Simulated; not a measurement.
Results of a calculation; reference values are marked as such.
Cr VI, configuration [He] 2s2 2p5 3s2 3p6 3d2 (not the ground configuration).

Level of theory: scalar-relativistic Kohn-Sham, r2SCAN, spin-polarised, spherical densities, finite nucleus; open shells are filled with parallel spins first; meta-GGA in the generalised Kohn-Sham scheme; Fermi nuclear charge, rms radius 3.6452 fm (a radial shooting solver on a logarithmic mesh with Libxc functionals).

Energy parts (hartree):
total: -1022.86245
kinetic: 1033.60828
electron-nucleus: -2372.62982
Hartree: 360.79978
exchange-correlation: -44.64068

Orbitals (lengths in bohr, moments of r in powers of bohr; r(max) is where P^2 peaks; r(90%) holds 90 % of the orbital's charge):
[
 {"orbital": "1s up", "occ.": "1", "eigenvalue (hartree)": "-222.6160", "r(90%)": "0.113", "r(max)": "0.04161"},
 {"orbital": "1s down", "occ.": "1", "eigenvalue (hartree)": "-222.4368", "r(90%)": "0.113", "r(max)": "0.04160"},
 {"orbital": "2s up", "occ.": "1", "eigenvalue (hartree)": "-29.50297", "r(90%)": "0.446", "r(max)": "0.2409"},
 {"orbital": "2s down", "occ.": "1", "eigenvalue (hartree)": "-29.14930", "r(90%)": "0.446", "r(max)": "0.2410"},
 {"orbital": "2p up", "occ.": "3", "eigenvalue (hartree)": "-25.68914", "r(90%)": "0.416", "r(max)": "0.1951"},
 {"orbital": "2p down", "occ.": "2", "eigenvalue (hartree)": "-25.29272", "r(90%)": "0.417", "r(max)": "0.1955"},
 {"orbital": "3s up", "occ.": "1", "eigenvalue (hartree)": "-6.07357", "r(90%)": "1.24", "r(max)": "0.7414"},
 {"orbital": "3s down", "occ.": "1", "eigenvalue (hartree)": "-5.92049", "r(90%)": "1.25", "r(max)": "0.7453"},
 {"orbital": "3p up", "occ.": "3", "eigenvalue (hartree)": "-4.93552", "r(90%)": "1.30", "r(max)": "0.7465"},
 {"orbital": "3p down", "occ.": "3", "eigenvalue (hartree)": "-4.77569", "r(90%)": "1.32", "r(max)": "0.7527"},
 {"orbital": "3d up", "occ.": "2", "eigenvalue (hartree)": "-3.14014", "r(90%)": "1.43", "r(max)": "0.6907"},
 {"orbital": "3d down", "occ.": "0", "eigenvalue (hartree)": "-2.96932", "r(90%)": "1.46", "r(max)": "0.7049"}
]

The highest occupied level is 3d up at -85.447 eV. The spin density at the nucleus is -1.650 e/bohr^3 (1s -5.825, 2s 2.109, 3s 2.066).

Time and hardware: the run behind this took 0.09 s of wall time on one thread (processor not recorded).
